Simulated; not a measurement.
```xyz
10

B     1.658   -0.577    1.101
O     0.986   -0.649   -0.079
C    -0.313   -0.256   -0.179
Cl   -1.349   -1.624   -0.600
O    -0.326    0.708   -1.229
C    -1.432    1.352   -1.375
N    -2.400    1.958   -1.529
H     2.787   -0.950    1.085
H     1.095   -0.154    2.070
H    -0.705    0.192    0.737
```

Total charge 0; spin multiplicity 1.

(1) List the B3LYP/def2-TZVPP orbital energies in eV (the Gaussian-basis code of the program). (Best estimate.)

Results:

(1) Computed: Occupied: -2763.53, -524.00, -522.94, -389.98, -282.90, -279.76, -258.27, -197.36, -197.12, -197.11, -185.41, -32.43, -30.42, -25.25, -24.36, -20.72, -17.60, -17.29, -15.16, -14.06, -13.17, -12.75, -11.97, -11.12, -10.55, -9.92, -9.78, -9.61, -9.38, -8.90. Lowest empty: -1.87, -0.44, 0.22, 0.53, 1.08, 1.41, 1.61, 1.88.

B3LYP here is the variant with VWN-RPA as its local correlation; programs differ in this.
